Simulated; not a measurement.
An input meant for CuCp(PH3) (C₅H₈CuP) (charge 0, singlet; with a point charge).

```yaml
crystal:
  periodic: [true, true, true]
  atoms:
    - {symbol: Cu, position_ang: [0.004117, 0.004724, -0.515232]}
    - {symbol: C, position_ang: [-1.154663, -0.396775, 1.301918]}
    - {symbol: C, position_ang: [-0.733962, 0.968709, 1.309517]}
    - {symbol: C, position_ang: [0.694735, 0.990535, 1.315757]}
    - {symbol: C, position_ang: [1.156924, -0.361550, 1.312465]}
    - {symbol: C, position_ang: [0.013913, -1.218866, 1.303923]}
    - {symbol: H, position_ang: [-2.186672, -0.749630, 1.317444]}
    - {symbol: H, position_ang: [-1.388461, 1.841021, 1.332037]}
    - {symbol: H, position_ang: [1.322114, 1.882367, 1.344361]}
    - {symbol: H, position_ang: [2.199021, -0.682775, 1.337791]}
    - {symbol: H, position_ang: [0.030454, -2.309390, 1.320974]}
    - {symbol: P, position_ang: [0.009562, 0.007657, -2.620227]}
    - {symbol: H, position_ang: [1.191795, 0.325777, -3.351139]}
    - {symbol: H, position_ang: [-0.854615, 0.871723, -3.354864]}
    - {symbol: H, position_ang: [-0.304252, -1.173507, -3.354724]}
basis:
  gaussian: {orbitals: cc-pVDZ, point_charges: [{charge: -1.00, position_ang: [7.001, -0.810, -0.606]}]}
hamiltonian: {xc: {name: r2SCAN}, dispersion: d4}
scf: {lower_state_search: light}
```

```sh
$ dft run in.yaml --threads 2 --pin off --events-out ev --progress --plain --max-ram 32768MiB --backend cpu
```

**Question.** Predict how the program answers.

**Answer.** The input was rejected before any iteration. The species is marked periodic without a cell.
```
Error: YAML parse error: error: line 2 column 3: crystal: missing field `lattice` (a structure is typed as `lattice` and `atoms`, a molecule's as `atoms` in Å alone, or read from a run's directory, `checkpoint`)
 --> <input>:2:3
1 | crystal:
2 |   periodic: [true, true, true]
3 |   atoms:
4 |     - {symbol: Cu, position_ang: [0.004117, 0.004724, -0.515232]}
```

Timing: the run behind this (15 atoms in its input) lasted 0.05 s of wall time on 2 threads of AMD EPYC 7R13. The host was shared with other jobs. The program was a development build.
